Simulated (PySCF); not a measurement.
A side-by-side comparison of computed properties.

First species: C7H10SSi.
InChI=1S/C7H10SSi/c1-2-3-4-5-6-7-8-9/h2,6-7H,1,3H2,9H3/b7-6-

Second species: C7H10F2O2.
SMILES: `CO[C@@H]1[C@H](F)CCC(=O)[C@H]1F`

Levels: PBE0/pcSseg-1 for HOMO energy, LUMO energy and HOMO–LUMO gap. Geometries: GFN2-xTB. Each structure is a single optimised conformer of the isolated species, non-relativistic unless stated; the electronic structure was computed with PySCF and density fitting.

The conformers computed, where there is a choice (atom-mapped SMILES and torsion angles):
- `[CH2:1]=[CH:2][CH2:3][C:4]#[C:5]/[CH:6]=[CH:7]\[S:8][SiH3:9]`: C1–C2–C3–C4 -121°, C6–C7–S8–Si9 180°

The conformers of `CO[C@@H]1[C@H](F)CCC(=O)[C@H]1F` aren't listed.

Values for the first species:

* HOMO energy: -6.17 eV
* LUMO energy: -0.81 eV
* HOMO–LUMO gap: 5.36 eV

Task: Estimate the same properties for the second species, and the change in each.

Result: 
| property | first | second | second less first |
| --- | --- | --- | --- |
| HOMO energy | -6.17 eV | -7.44 eV | -1.27 eV |
| LUMO energy | -0.81 eV | -1.04 eV | -0.23 eV |
| HOMO–LUMO gap | 5.36 eV | 6.40 eV | +1.04 eV |

Of two timed runs behind this (PBE0/pcSseg-1 NMR shielding; inputs of 19 to 21 atoms), the shorter took 63 s of wall time and the longer 80 s, on one thread of Arm Neoverse N1 or Arm Neoverse V1. The hosts were shared, so the times are rough.
